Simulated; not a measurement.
All-electron atom: Eu3+ in [Kr] 4d10 4f6 5s1.5 5p6 6s0.5 (fractional occupations, a model configuration). All-electron calculation, scalar-relativistic Kohn-Sham, AM05, spin-polarised, spherical densities, finite nucleus; open shells are filled with parallel spins first (spin-orbit coupling, left out, can overturn this in heavy ions); Fermi nuclear charge, rms radius 5.1115 fm. Program: a radial shooting solver on a logarithmic mesh with Libxc functionals.

Normalised radial functions P(r) = r R(r), r in bohr:

r         4d down  4f down
0.003053   0.0002   0.0000
0.004779   0.0006   0.0000
0.00748    0.0020   0.0000
0.0118     0.0069   0.0001
0.01847    0.0223   0.0003
0.02891    0.0670   0.0013
0.04525    0.1807   0.0062
0.07083    0.4106   0.0258
0.1109     0.7066   0.0929
0.1735     0.7288   0.2712
0.2716     0.0091   0.6043
0.4251    -1.0880   0.9634
0.6653    -1.3082   1.0488
1.05      -0.6113   0.7816
1.643     -0.1144   0.4159
2.572     -0.0062   0.1412
4.025     -0.0001   0.0239
6.3       0.0000   0.0013
9.86      0.0000   0.0000

4d down: eigenvalue -166.42 eV, 1 radial node at r = 0.273 bohr, <r> = 0.652 bohr, 90 % of the charge inside 0.980 bohr. 4f down (empty): eigenvalue -33.477 eV, 0 radial nodes, <r> = 0.886 bohr, 90 % of the charge inside 1.52 bohr.

Timing: the run behind this took 0.42 s of wall time on one thread (processor not recorded).
